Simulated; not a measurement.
Calculated with an electronic-structure code (gas phase, PBE0-D4/def2-TZVP geometries, no zero-point term in ΔE). CBS: MP2 limit from def2 TZ/QZ plus the TZ coupled-cluster correction, frozen cores. Functionals use def2-TZVPP. B3LYP here is the variant with VWN-RPA as its local correlation; programs differ in this. Elements past krypton have def2 core potentials. For Te outer-core shells are correlated without core-valence functions, which leaves a few kJ/mol of doubt a bond. Each species was taken in one conformer, which may not be the lowest.

Reaction (ligand exchange at the Si–C bond): `[SiH3]C=C([SiH3])[SiH3]` + `OB(O)[TeH]` → `OB(O)[Te][SiH3]` + `C=C([SiH3])[SiH3]`

`[SiH3]C=C([SiH3])[SiH3]`:

Cartesian coordinates in Å:
```
Si -1.801 1.581 -0.433
C -1.018 -0.128 -0.350
C 0.231 -0.452 0.030
Si 0.739 -2.254 0.013
Si 1.485 0.823 0.575
H -1.830 2.231 0.903
H -1.075 2.466 -1.382
H -3.198 1.413 -0.912
H -1.684 -0.941 -0.654
H 1.149 -2.692 1.376
H 1.903 -2.458 -0.891
H -0.408 -3.077 -0.453
H 1.925 0.534 1.966
H 0.903 2.190 0.520
H 2.680 0.764 -0.307
```

`OB(O)[TeH]`:

```xyz
7

O     1.345    0.517    0.065
B     0.114    0.089    0.427
O    -0.178    0.118    1.749
Te   -1.377   -0.630   -1.031
H     1.518    0.483   -0.876
H    -1.053   -0.188    1.988
H    -0.369   -0.390   -2.324
```

`OB(O)[Te][SiH3]`:

```xyz
10

O     0.966   -1.380   -0.042
B    -0.256   -1.371    0.545
O    -0.783   -2.515    1.039
Te   -1.529    0.398    0.815
Si   -0.112    1.928   -0.537
H     1.279   -0.515   -0.325
H    -0.190   -3.266    0.929
H    -0.049    3.260    0.111
H     1.276    1.377   -0.606
H    -0.602    2.084   -1.929
```

`C=C([SiH3])[SiH3]`:

```xyz
12

C    -0.730    1.458    0.215
C    -0.136    0.273    0.040
Si    1.409   -0.130    1.005
Si   -0.868   -0.950   -1.165
H    -1.633    1.741   -0.323
H    -0.344    2.206    0.905
H     2.541   -0.411    0.082
H     1.199   -1.344    1.840
H     1.757    1.021    1.881
H    -2.092   -0.367   -1.777
H    -1.216   -2.219   -0.471
H     0.114   -1.278   -2.234
```

```json
{"level": "r2SCAN-D4", "ΔE (kcal/mol)": "-18.7", "difference from CCSD(T)/CBS": "0.5"}
{"level": "PBE0-D4", "ΔE (kcal/mol)": "-19.5", "difference from CCSD(T)/CBS": "-0.3"}
{"level": "B3LYP-D4", "ΔE (kcal/mol)": "-18.2", "difference from CCSD(T)/CBS": "1.0"}
{"level": "ωB97X-V", "ΔE (kcal/mol)": "-18.6", "difference from CCSD(T)/CBS": "0.6"}
{"level": "r2SCAN", "ΔE (kcal/mol)": "-18.9", "difference from CCSD(T)/CBS": "0.3"}
{"level": "HF/def2-TZVPP", "ΔE (kcal/mol)": "-19.7", "difference from CCSD(T)/CBS": "-0.5"}
{"level": "SCS-MP2/def2-TZVPP", "ΔE (kcal/mol)": "-18.9", "difference from CCSD(T)/CBS": "0.3"}
{"level": "HF/def2-QZVPP", "ΔE (kcal/mol)": "-19.6", "difference from CCSD(T)/CBS": "-0.4"}
{"level": "SCS-MP2/def2-QZVPP", "ΔE (kcal/mol)": "-19.3", "difference from CCSD(T)/CBS": "-0.1"}
{"level": "MP2/CBS(def2)", "ΔE (kcal/mol)": "-20.8", "difference from CCSD(T)/CBS": "-1.6"}
{"level": "CCSD(T)/CBS", "ΔE (kcal/mol)": "-19.2", "difference from CCSD(T)/CBS": "0"}
```

Largest T1 diagnostic among the species: 0.013.

CCSD(T)/CBS has its own doubt, a few kJ/mol and more with outer-core shells, so smaller differences from it don't rank the levels.

Wall times of runs on species here (7 to 15 atoms): PBE0-D4/def2-TZVPP single point (4 runs), 2.3 to 2.8 s each on 2 to 4 threads, plus one NVIDIA H100 GPU for one of the runs; B3LYP-D4/def2-TZVPP single point (4 runs), 2.5 to 4.3 s each on 2 to 4 threads, plus one NVIDIA H100 GPU for one of the runs; wB97X-V/def2-TZVPP single point (4 runs), 3.2 to 7.5 s each on 2 to 4 threads, plus one NVIDIA H100 GPU for one of the runs; MP2/def2-QZVPP single point (4 runs), 7 to 21 s each on 2 to 4 threads, plus one NVIDIA H100 GPU for one of the runs; CCSD(T)/def2-TZVPP single point (4 runs), 7 s to 3.4 min each on 2 to 4 threads, plus one NVIDIA H100 GPU for one of the runs; PBE0-D4/def2-TZVP vibrational analysis (2 runs), 92 s to 2.5 min each on 2 to 4 threads. They ran on various AMD EPYC and Arm Neoverse processors (where recorded). Some hosts and some GPUs were shared, so the times are rough. The program was a development build.
